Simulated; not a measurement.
The niobium ion Nb2+, configuration [Ar] 3d10 4p6 4d3 5d2 (not the ground configuration). Method: Dirac Kohn-Sham, B86b exchange with PBE correlation, spin-unpolarised, spherical densities, point nucleus; open shells are shared between the two j in proportion to 2j + 1; computed with a radial shooting solver on a logarithmic mesh with Libxc functionals.

Spin-orbit splittings of the eigenvalues, e(l+1/2) - e(l-1/2), with zeta = 2 splitting/(2l+1) and mean radii in bohr:

| shell | occ. | splitting (eV) | zeta (eV) | <r> j=l-1/2 | <r> j=l+1/2 |
|---|---|---|---|---|---|
| 2p | 6 | 95.84 | 63.89 | 0.1346 | 0.1391 |
| 3p | 6 | 15.55 | 10.37 | 0.4380 | 0.4485 |
| 3d | 10 | 2.899 | 1.160 | 0.4298 | 0.4332 |
| 4p | 6 | 2.374 | 1.583 | 1.215 | 1.240 |
| 4d | 3 | 0.2905 | 0.1162 | 1.564 | 1.574 |
| 4f | 0 | 0.002105 | 0.0006015 | 3.883 | 3.885 |
| 5p | 0 | 0.3793 | 0.2528 | 3.127 | 3.184 |
| 5d | 2 | 0.04178 | 0.01671 | 4.339 | 4.354 |

Run time: the calculation behind this took 0.21 s of wall time on one thread (processor not recorded).
